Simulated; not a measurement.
Values are calculated unless marked as measured or tabulated.
Problem. Pu3+, configuration [Rn] 5f5 (the NIST ground configuration). Code: a radial shooting solver on a logarithmic mesh with Libxc functionals. Model: Dirac Kohn-Sham, BLYP, spin-unpolarised, spherical densities, point nucleus; open shells are shared between the two j in proportion to 2j + 1. Some entries of the table are withheld. Estimate them.

orbital,occ.,eigenvalue (hartree),<r^2> (bohr^2)
1s1/2,2,-4488.570,0.0002456
2s1/2,2,-845.8907,0.003608
2p1/2,2,-816.0016,0.002476
2p3/2,4,-659.2265,0.003639
3s1/2,2,-215.6920,0.02336
3p1/2,2,-202.1583,0.02095
3p3/2,4,-165.8268,0.02705
3d3/2,4,(1),(2)
3d5/2,6,(3),(4)
4s1/2,2,-56.33832,0.1079
4p1/2,2,-50.21266,0.1074
4p3/2,4,-40.63636,0.1344
4d3/2,4,-30.96887,0.1331
4d5/2,6,-29.22162,0.1416
4f5/2,6,-16.50173,0.1335
4f7/2,8,-16.03788,0.1376
5s1/2,2,-13.35054,0.4571
5p1/2,2,-10.93551,(5)
5p3/2,4,-8.60443,(6)
5d3/2,4,-5.08306,0.7757
5d5/2,6,-4.73586,0.8289
6s1/2,2,-2.74987,2.191
6p1/2,2,-2.03893,2.717
6p3/2,4,-1.64817,3.556
5f5/2,2.14286,(7),1.996
5f7/2,2.85714,(8),2.106
6d3/2,0,-0.85488,6.797
7s1/2,0,-0.83802,11.29
6d5/2,0,-0.82246,7.293
7p1/2,0,-0.66438,(9)
7p3/2,0,-0.59188,(10)

Solution. 
(1) 3d3/2 eigenvalue (hartree): -144.6801
(2) 3d3/2 <r^2> (bohr^2): 0.02024
(3) 3d5/2 eigenvalue (hartree): -137.4045
(4) 3d5/2 <r^2> (bohr^2): 0.02186
(5) 5p1/2 <r^2> (bohr^2): 0.4946
(6) 5p3/2 <r^2> (bohr^2): 0.6196
(7) 5f5/2 eigenvalue (hartree): -1.04933
(8) 5f7/2 eigenvalue (hartree): -1.00761
(9) 7p1/2 <r^2> (bohr^2): 14.73
(10) 7p3/2 <r^2> (bohr^2): 17.92

Time and hardware: the calculation behind this took 0.26 s of wall time on one thread (processor not recorded).
